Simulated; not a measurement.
Reaction (ligand exchange at the Sn–C bond): `C=[C](F)[SnH2][CH3]` + `C=N` → `C=[N][SnH2][CH3]` + `C=CF`

Calculated with an electronic-structure code (gas phase, PBE0-D4/def2-TZVP geometries, no zero-point term in ΔE). CCSD(T)/CBS is the MP2 limit (def2-TZVPP, def2-QZVPP) plus CCSD(T) − MP2 in def2-TZVPP, frozen cores. This one scheme is used for every species. DFT in def2-TZVPP. B3LYP here is the variant with VWN-RPA as its local correlation; programs differ in this. Elements past krypton have def2 core potentials. For Sn outer-core shells are correlated without core-valence functions, which leaves a few kJ/mol of doubt a bond. Each species was taken in one conformer, which may not be the lowest.

```json
{"level": "PBE-D4", "ΔE (kJ/mol)": "-14.5", "difference from CCSD(T)/CBS": "-0.2"}
{"level": "r2SCAN-D4", "ΔE (kJ/mol)": "-17.0", "difference from CCSD(T)/CBS": "-2.7"}
{"level": "PBE0-D4", "ΔE (kJ/mol)": "-14.2", "difference from CCSD(T)/CBS": "0.1"}
{"level": "B3LYP-D4", "ΔE (kJ/mol)": "-17.6", "difference from CCSD(T)/CBS": "-3.3"}
{"level": "ωB97X-V", "ΔE (kJ/mol)": "-14.3", "difference from CCSD(T)/CBS": "0.0"}
{"level": "ωB97M-V", "ΔE (kJ/mol)": "-12.9", "difference from CCSD(T)/CBS": "1.4"}
{"level": "B2PLYP", "ΔE (kJ/mol)": "-19.1", "difference from CCSD(T)/CBS": "-4.8"}
{"level": "PBE", "ΔE (kJ/mol)": "-15.9", "difference from CCSD(T)/CBS": "-1.6"}
{"level": "r2SCAN", "ΔE (kJ/mol)": "-17.4", "difference from CCSD(T)/CBS": "-3.1"}
{"level": "PBE0", "ΔE (kJ/mol)": "-15.5", "difference from CCSD(T)/CBS": "-1.2"}
{"level": "B3LYP", "ΔE (kJ/mol)": "-19.7", "difference from CCSD(T)/CBS": "-5.4"}
{"level": "HF/def2-TZVPP", "ΔE (kJ/mol)": "-23.1", "difference from CCSD(T)/CBS": "-8.8"}
{"level": "MP2/def2-TZVPP", "ΔE (kJ/mol)": "-16.4", "difference from CCSD(T)/CBS": "-2.1"}
{"level": "SCS-MP2/def2-TZVPP", "ΔE (kJ/mol)": "-17.3", "difference from CCSD(T)/CBS": "-3.0"}
{"level": "CCSD/def2-TZVPP", "ΔE (kJ/mol)": "-13.6", "difference from CCSD(T)/CBS": "0.7"}
{"level": "CCSD(T)/def2-TZVPP", "ΔE (kJ/mol)": "-13.1", "difference from CCSD(T)/CBS": "1.2"}
{"level": "HF/def2-QZVPP", "ΔE (kJ/mol)": "-24.0", "difference from CCSD(T)/CBS": "-9.7"}
{"level": "MP2/def2-QZVPP", "ΔE (kJ/mol)": "-17.4", "difference from CCSD(T)/CBS": "-3.1"}
{"level": "SCS-MP2/def2-QZVPP", "ΔE (kJ/mol)": "-18.2", "difference from CCSD(T)/CBS": "-3.9"}
{"level": "HF/CBS(def2)", "ΔE (kJ/mol)": "-24.1", "difference from CCSD(T)/CBS": "-9.8"}
{"level": "MP2/CBS(def2)", "ΔE (kJ/mol)": "-17.6", "difference from CCSD(T)/CBS": "-3.3"}
{"level": "CCSD/CBS(def2)", "ΔE (kJ/mol)": "-14.8", "difference from CCSD(T)/CBS": "-0.5"}
{"level": "CCSD(T)/CBS", "ΔE (kJ/mol)": "-14.3", "difference from CCSD(T)/CBS": "0"}
```

Largest T1 diagnostic among the species: 0.013.

In def2-TZVPP, CCSD(T) changes the Hartree–Fock value by +9.9 kJ/mol (the triples alone add +0.5 kJ/mol) and MP2 changes it by +6.7 kJ/mol.

CCSD(T)/CBS has its own doubt, a few kJ/mol and more with outer-core shells, so smaller differences from it don't rank the levels.

Wall times of runs on species here (5 to 12 atoms): PBE-D4/def2-TZVPP single point (4 runs), 1.1 to 5 s each on 2 to 4 threads; B3LYP-D4/def2-TZVPP single point (4 runs), 0.95 to 9.6 s each on 2 to 4 threads; B97M-V/def2-TZVPP single point (2 runs), 3.2 to 3.7 s each on 2 threads; PBE0-D4/def2-TZVP relaxation (4 runs), 8 to 69 s each on 2 to 4 threads; PBE0-D4/def2-TZVP vibrational analysis (2 runs), 11 to 30 s each on 2 threads; CCSD(T)/def2-TZVPP single point (4 runs), 2.5 s to 9.9 min each on 2 to 4 threads. They ran on AMD EPYC or Arm Neoverse V2 (where recorded). Some hosts were shared, so the times are rough. The program was a development build.
